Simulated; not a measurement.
The numbers below are computed, except where a source is named.
Species: Cu+. Configuration: [Ar] 3d10 (the NIST ground configuration).

Level of theory: Dirac Kohn-Sham, PBEsol, spin-unpolarised, spherical densities, point nucleus (a radial shooting solver on a logarithmic mesh with Libxc functionals).

Energy parts (hartree):
part                       energy
total                 -1653.24502
kinetic                1681.72713
electron-nucleus      -3977.99615
Hartree                 709.07828
exchange-correlation    -66.05428

Orbitals (lengths in bohr, moments of r in powers of bohr; r(90%) holds 90 % of the orbital's charge):
| orbital | occ. | eigenvalue (hartree) | <r^4> | <r^2> | r(90%) |
|---|---|---|---|---|---|
| 1s1/2 | 2 | -325.2064 | 0.00003445 | 0.003660 | 0.0932 |
| 2s1/2 | 2 | -39.29978 | 0.007425 | 0.06531 | 0.364 |
| 2p1/2 | 2 | -34.47691 | 0.005339 | 0.05128 | 0.335 |
| 2p3/2 | 4 | -33.72465 | 0.005635 | 0.05282 | 0.339 |
| 3s1/2 | 2 | -4.51837 | 0.5695 | 0.5888 | 1.07 |
| 3p1/2 | 2 | -3.02532 | 0.7700 | 0.6553 | 1.15 |
| 3p3/2 | 4 | -2.93072 | 0.8175 | 0.6748 | 1.17 |
| 3d3/2 | 4 | -0.50740 | 6.158 | 1.399 | 1.81 |
| 3d5/2 | 6 | -0.49735 | 6.449 | 1.429 | 1.83 |

The highest occupied level is 3d5/2 at -13.534 eV. For comparison, the ionisation energy in NIST's Atomic Spectra Database is 20.292 eV (measured). In exact Kohn-Sham theory the highest level is minus the ionisation energy, but local and semilocal functionals leave it too shallow, through self-interaction and a potential that decays too fast; potentials with the right tail come closer. Summed over all electrons, <r^2> = 19.81 bohr^2, which gives a Langevin (diamagnetic) susceptibility term of -15.7 x 10^-6 cm^3/mol.

The run behind this took 0.11 s of wall time on one thread (processor not recorded).
